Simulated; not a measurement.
The numbers below are computed, except where a source is named.
Isoelectronic series with 4 electrons, each ion in its NIST ground configuration. Level of theory: scalar-relativistic Kohn-Sham, SCAN, spin-unpolarised, spherical densities, finite nucleus; meta-GGA in the generalised Kohn-Sham scheme; Fermi nuclear charge, rms radius of each element as measured or else 0.836 A^(1/3) + 0.57 fm (a radial shooting solver on a logarithmic mesh with Libxc functionals). Total energies (hartree) and orbital eigenvalues (eV):

ion,configuration,E (hartree),2s,1s
Ca16+,[He] 2s2,-472.01816,-1056.723,-4815.455
Ni24+,[He] 2s2,-947.11365,-2253.952,-9845.141
Kr32+,[He] 2s2,-1593.12569,-3919.214,-16725.90
Ru40+,[He] 2s2,-2417.87959,-6076.996,-25537.35
Te48+,[He] 2s2,-3432.01915,-8760.934,-36387.89
Er64+,[He] 2s2,-6089.7998,-15903.19,-64830.39
Os72+,[He] 2s2,-7777.3345,-20503.08,-82867.96
Po80+,[He] 2s2,-9746.1438,-25926.43,-103876.3
U88+,[He] 2s2,-12042.1350,-32325.89,-128316.7
Fm96+,[He] 2s2,-14732.5073,-39924.81,-156863.2
Hs104+,[He] 2s2,-17912.1087,-49047.25,-190457.5

Timing: 11 timed runs behind this took 0.03 to 0.04 s of wall time each (median 0.03 s), on one thread (processor not recorded).
